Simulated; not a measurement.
`B[O][AlH][CH3]` + H₂S → `[CH3][AlH][SH]` + `BO`  (ligand exchange at the Al–O bond)

Gas-phase electronic energies from the program, PBE0-D4/def2-TZVP geometries. CBS: MP2 limit from def2 TZ/QZ plus the TZ coupled-cluster correction, frozen cores. This one scheme is used for every species. Functionals use def2-TZVPP. B3LYP here is the variant with VWN-RPA as its local correlation; programs differ in this. HSE06 is defined as in plane-wave codes. One conformer a species, not always the lowest.

| level | ΔE (kcal/mol) | difference from CCSD(T)/CBS |
| --- | --- | --- |
| LDA (SPW92) | 2.9 | -1.7 |
| PBE-D4 | 2.3 | -2.3 |
| revPBE-D4 | 2.2 | -2.4 |
| BLYP-D4 | 5.9 | 1.3 |
| r2SCAN-D4 | 4.2 | -0.4 |
| PBE0-D4 | 2.6 | -2.0 |
| B3LYP-D4 | 5.9 | 1.3 |
| r2SCANh-D4 | 4.1 | -0.5 |
| r2SCAN0-D4 | 4.1 | -0.5 |
| HSE06-D4 | 2.4 | -2.2 |
| BHLYP-D4 | 6.4 | 1.8 |
| CAM-B3LYP-D4 | 6.8 | 2.2 |
| ωB97X-V | 4.7 | 0.1 |
| ωB97M-V | 4.7 | 0.1 |
| B2PLYP | 5.7 | 1.1 |
| PBE-QIDH | 3.4 | -1.2 |
| revPBE | 2.2 | -2.4 |
| BLYP | 6.0 | 1.4 |
| r2SCAN | 4.1 | -0.5 |
| PBE0 | 2.6 | -2.0 |
| B3LYP | 6.1 | 1.5 |
| r2SCANh | 4.1 | -0.5 |
| HSE06 | 2.5 | -2.1 |
| BHLYP | 6.7 | 2.1 |
| CAM-B3LYP | 6.9 | 2.3 |
| RPA@PBE/def2-TZVPP | 5.1 | 0.5 |
| HF/def2-SVP | 6.8 | 2.2 |
| MP2/def2-SVP | 4.8 | 0.2 |
| CCSD/def2-SVP | 5.4 | 0.8 |
| CCSD(T)/def2-SVP | 4.9 | 0.3 |
| HF/def2-TZVPP | 7.4 | 2.8 |
| MP2/def2-TZVPP | 4.5 | -0.1 |
| SCS-MP2/def2-TZVPP | 5.6 | 1.0 |
| CCSD/def2-TZVPP | 5.5 | 0.9 |
| HF/def2-QZVPP | 7.9 | 3.3 |
| MP2/def2-QZVPP | 4.6 | 0.0 |
| SCS-MP2/def2-QZVPP | 5.6 | 1.0 |
| HF/CBS(def2) | 8.0 | 3.4 |
| MP2/CBS(def2) | 4.3 | -0.3 |
| CCSD/CBS(def2) | 5.2 | 0.6 |
| CCSD(T)/CBS | 4.6 | 0 |

Question: What do rigid-rotor, harmonic-oscillator terms from PBE0-D4/def2-TZVP frequencies (298.15 K, 1 bar) make of the CCSD(T)/CBS value? (Best estimate.)

Answer: the program gave: ΔZPE = +2.8 kcal/mol, ΔH = +6.6 kcal/mol, ΔS = -7 J/(mol·K), ΔG = +7.1 kcal/mol. Modes under 50 cm⁻¹ make the entropy rough.

Largest T1 diagnostic among the species: 0.014.

Leaving LDA and LC-ωPBE aside and taking each functional with its dispersion term where it has one, the values spread over 4.6 kcal/mol, from revPBE-D4 to CAM-B3LYP-D4. In def2-TZVPP, CCSD(T) changes the Hartree–Fock value by −2.6 kcal/mol (the triples alone add −0.7 kcal/mol) and MP2 changes it by −2.9 kcal/mol.

CCSD(T)/CBS has its own doubt, a few kJ/mol and more with outer-core shells, so smaller differences from it don't rank the levels.

Wall-clock times of runs on species here (3 to 10 atoms): HSE06-D4/def2-TZVPP single point, 0.86 s; PBE0-D4/def2-TZVPP single point (4 runs), 0.25 to 3.3 s each; r2SCANh-D4/def2-TZVPP single point (4 runs), 0.4 to 5.5 s each; BHLYP-D4/def2-TZVPP single point (4 runs), 0.66 to 75 s each; CCSD(T)/def2-TZVPP single point (4 runs), 0.3 to 82 s each; PBE0-D4/def2-TZVP vibrational analysis (4 runs), 2.9 s to 2.4 min each. They ran on 2 threads of Arm Neoverse V1 (where recorded). Some hosts were shared, so the times are rough. The program was a development build.
